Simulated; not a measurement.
Values are calculated unless marked as measured or tabulated.
Question: The mean radii <r> (bohr) of the occupied orbitals of an atom or ion are listed with their occupations. Code: a radial shooting solver on a logarithmic mesh with Libxc functionals. Model: scalar-relativistic Kohn-Sham, r2SCAN, spin-unpolarised, spherical densities, finite nucleus; meta-GGA in the generalised Kohn-Sham scheme; Fermi nuclear charge, rms radius of each element as measured or else 0.836 A^(1/3) + 0.57 fm.

orbital  occ.      <r>
1s          2  0.01181
2s          2  0.04949
2p          6  0.04751
3s          2   0.1280
3p          6   0.1345
3d         10   0.1231
4s          2   0.2747
4p          6   0.2999
4d         10   0.3100
4f         14   0.2996
5s          2   0.5580
5p          6   0.6332
5d         10   0.7301
6s          2    1.234
6p          6    1.568
5f         13    1.073

Name the element and its charge.

Answer: Z = 101, mendelevium, charge +2: Md2+ in [Rn] 5f13. The 1s radius gives Z: for a bare nucleus <r> = (2 gamma + 1)/(2Z) with gamma = sqrt(1 - (Z/c)^2), 0.01164 bohr for Z = 101, and screening makes it slightly larger (0.01181 here). The occupations add up to 99, and the charge is Z minus that.

The calculation behind this took 0.22 s on one thread (processor not recorded).
